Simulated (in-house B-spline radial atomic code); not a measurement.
Configurations of Rn6+, with energies counted from [Xe] 4f14 5d10 6s2. Method: Dirac-Hartree-Fock, average of configuration, Fermi nucleus of rms radius 5.6915 fm. Calculated with a B-spline radial code for spherical atoms. Energies include first-order Breit, QED and recoil terms.

Occupations are held fixed; configurations that lie above the ionisation limit could autoionise.

```tsv
configuration	E - E(ref) (eV)	highest orbital	its <r> (bohr)
[Xe] 4f14 5d10 6s1 7p1	49.239	7p3/2	3.688
[Xe] 4f14 5d9 6s2 6p1	50.444	6p3/2	1.993
[Xe] 4f14 5d10 6s1 8p1	63.191	8p3/2	5.723
[Xe] 4f14 5d10 6s1 7f1	67.27	7f7/2	5.993
[Xe] 4f14 5d10 6s1 9p1	70.729	9p3/2	8.183
[Xe] 4f14 5d9 6s2 6f1	92.843	6f7/2	3.701
[Xe] 4f14 5d9 6s2 8p1	99.164	8p3/2	5.679
[Xe] 4f14 5d9 6s2 7f1	103.24	7f7/2	5.93
[Kr] 4d10 4f14 5s2 5p5 5d10 5f1 6s2	164.97	5f7/2	1.693
[Xe] 4f13 5d10 6s2 10s1	292.3	10s1/2	10.01
[Xe] 4f13 5d10 6s2 9g1	298.24	9g7/2	15.5
[Kr] 4d9 4f14 5s2 5p6 5d10 6s2 10g1	621.24	10g7/2	19.52
```

Task: Order these further configurations by energy, lowest first.
A. [Xe] 4f13 5d10 6s2 9d1
B. [Kr] 4d10 4f14 5s2 5p5 5d10 6s2 10f1
C. [Xe] 4f14 5d10 6s1 9g1
D. [Kr] 4d10 4f14 5s2 5p5 5d10 6s2 9f1
E. [Xe] 4f14 5d9 6s2 8s1

Result: C (79.858 eV), E (95.617 eV), D (207.59 eV), B (210.11 eV), A (291.82 eV).

Task: How far above the reference does [Xe] 4f14 5d9 6s2 6g1 lie?

Result: 105.5 eV; its least bound orbital is 6g7/2 with <r> = 6.04 bohr.

Task: How far above the reference does [Kr] 4d9 4f14 5s2 5p6 5d10 6s2 10s1 lie?

Result: 613.71 eV; its least bound orbital is 10s1/2 with <r> = 10.01 bohr.

Task: How far above the reference does [Kr] 4d10 4f14 5s2 5p5 5d10 6s2 8g1 lie?

Result: 208.44 eV; its least bound orbital is 8g7/2 with <r> = 11.9 bohr.

Task: One of these lies 109.2 eV from the reference. Which?
A. [Kr] 4d10 4f14 5s2 5p5 5d10 6s2 8s1
B. [Xe] 4f13 5d10 6s2 8p1
C. [Xe] 4f14 5d9 6s2 8f1
D. [Kr] 4d10 4f14 5s2 5p5 5d10 6s2 7s1

Result: C.

Timing: 25 timed runs behind this took 1.2 to 2.4 s of wall time each (median 1.4 s), on one thread (processor not recorded).
